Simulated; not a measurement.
Effect of the nuclear size on the bohrium ion Bh+, [Rn] 5f14 6d4 7s2. Calculated with a radial shooting solver on a logarithmic mesh with Libxc functionals: Dirac Kohn-Sham, PBE, spin-unpolarised, spherical densities, finite nucleus; open shells fill j = l - 1/2 first; Fermi nuclear charge, rms radius 5.97 fm. The rms radius is varied about that value; shifts are against it.

rms radius (fm) = 4.9101: total energy shift (eV) -537; density at nucleus (e/bohr^3) 2.637e+07; 1s1/2 shift (meV) -196000; 2s1/2 shift (meV) -39300; 6s1/2 shift (meV) -164; 6p1/2 shift (meV) -11.3; 7s1/2 shift (meV) -16.8; 6d3/2 shift (meV) 9.22; 7p1/2 (empty) shift (meV) 1.89
rms radius (fm) = 5.6448: total energy shift (eV) -168; density at nucleus (e/bohr^3) 2.351e+07; 1s1/2 shift (meV) -61400; 2s1/2 shift (meV) -12300; 6s1/2 shift (meV) -51.4; 6p1/2 shift (meV) -3.55; 7s1/2 shift (meV) -5.25; 6d3/2 shift (meV) 2.88; 7p1/2 (empty) shift (meV) 0.588
rms radius (fm) = 5.9733: total energy shift (eV) 0; density at nucleus (e/bohr^3) 2.244e+07; 1s1/2 shift (meV) 0.000; 2s1/2 shift (meV) 0.000; 6s1/2 shift (meV) 0.000; 6p1/2 shift (meV) 0.000; 7s1/2 shift (meV) 0.000; 6d3/2 shift (meV) 0.000; 7p1/2 (empty) shift (meV) 0.000
rms radius (fm) = 6.3138: total energy shift (eV) 176; density at nucleus (e/bohr^3) 2.144e+07; 1s1/2 shift (meV) 64300; 2s1/2 shift (meV) 12900; 6s1/2 shift (meV) 53.7; 6p1/2 shift (meV) 3.74; 7s1/2 shift (meV) 5.49; 6d3/2 shift (meV) -3.02; 7p1/2 (empty) shift (meV) -0.614
rms radius (fm) = 6.8932: total energy shift (eV) 479; density at nucleus (e/bohr^3) 1.995e+07; 1s1/2 shift (meV) 175000; 2s1/2 shift (meV) 35000; 6s1/2 shift (meV) 146; 6p1/2 shift (meV) 10.2; 7s1/2 shift (meV) 14.9; 6d3/2 shift (meV) -8.23; 7p1/2 (empty) shift (meV) -1.67

Slopes of the eigenvalues against <r^2> in GHz/fm^2, as finite differences over the two radii next to the reference (eigenvalue slopes, not the field-shift constants of lines): 1s1/2 3800000, 2s1/2 760000, 6s1/2 3180, 6p1/2 220, 7s1/2 325, 6d3/2 -178, 7p1/2 (empty) -36.3.

Time and hardware: 5 timed runs behind this took 0.24 to 0.25 s of wall time each (median 0.24 s), on one thread (processor not recorded).
